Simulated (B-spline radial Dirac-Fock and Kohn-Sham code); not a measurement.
**X-ray scattering factor of Dy⁺**

System: Dy⁺, configuration [Xe] 4f11 (an excited configuration).

Input of the calculation (task.json; shells as n, l, electrons):

```json
{"items": [{
  "Z": 66,
  "q": 1,
  "cfg": [[1, 0, 2], [2, 0, 2], [2, 1, 6], [3, 0, 2], [3, 1, 6], [3, 2, 10], [4, 0, 2], [4, 1, 6], [4, 2, 10], [4, 3, 11], [5, 0, 2], [5, 1, 6]],
  "A": 164,
  "rrms": 5.2218,
  "do": ["scatter"],
  "s": [0.0, 0.05, 0.1, 0.15, 0.2, 0.25, 0.3, 0.35, 0.4, 0.45, 0.5, 0.6, 0.7, 0.8, 0.9, 1.0, 1.1, 1.2, 1.4, 1.6, 1.8, 2.0, 2.5, 3.0, 3.5, 4.0, 5.0, 6.0],
  "pz": [0, 0.1, 0.14, 0.2, 0.29, 0.42, 0.6, 0.86, 1.2, 1.8, 2.5, 3.6, 5.1, 7.4, 11.0, 15.0, 22.0, 31.0, 44.0, 63.0, 90.0],
  "hv_scatter": [1000, 5000, 8047.8, 17479.3, 30000, 50000, 100000, 500000]
}]}
```

Run with: `python xray_run.py task.json out`

Method: relativistic Hartree-Fock (Dirac-Fock) wave functions, averaged over the configuration. Computed with a B-spline atomic structure program. f₀ is the Fourier transform of the spherical electron density, S the Waller-Hartree incoherent function, and s = sin θ/λ.

| s (Å⁻¹) | f₀ | S |
| --- | --- | --- |
| 0 | 65.000 | 0.000 |
| 0.05 | 64.220 | 0.926 |
| 0.1 | 62.062 | 3.248 |
| 0.15 | 58.960 | 6.079 |
| 0.2 | 55.396 | 8.827 |
| 0.25 | 51.757 | 11.335 |
| 0.3 | 48.281 | 13.639 |
| 0.35 | 45.080 | 15.775 |
| 0.4 | 42.177 | 17.746 |
| 0.45 | 39.550 | 19.554 |
| 0.5 | 37.163 | 21.218 |
| 0.6 | 32.965 | 24.218 |
| 0.7 | 29.386 | 26.915 |
| 0.8 | 26.341 | 29.388 |
| 0.9 | 23.790 | 31.675 |
| 1 | 21.693 | 33.807 |
| 1.1 | 19.990 | 35.804 |
| 1.2 | 18.609 | 37.669 |
| 1.4 | 16.519 | 40.979 |
| 1.6 | 14.914 | 43.708 |
| 1.8 | 13.491 | 45.919 |
| 2 | 12.136 | 47.732 |
| 2.5 | 9.110 | 51.171 |
| 3 | 6.976 | 53.698 |
| 3.5 | 5.722 | 55.655 |
| 4 | 4.997 | 57.208 |
| 5 | 4.059 | 59.478 |
| 6 | 3.235 | 60.990 |

f₀ starts at the number of electrons, 65, and has fallen to half at s ≈ 0.61 Å⁻¹. The sum of ⟨r²⟩ over the electrons is 43.23 bohr².
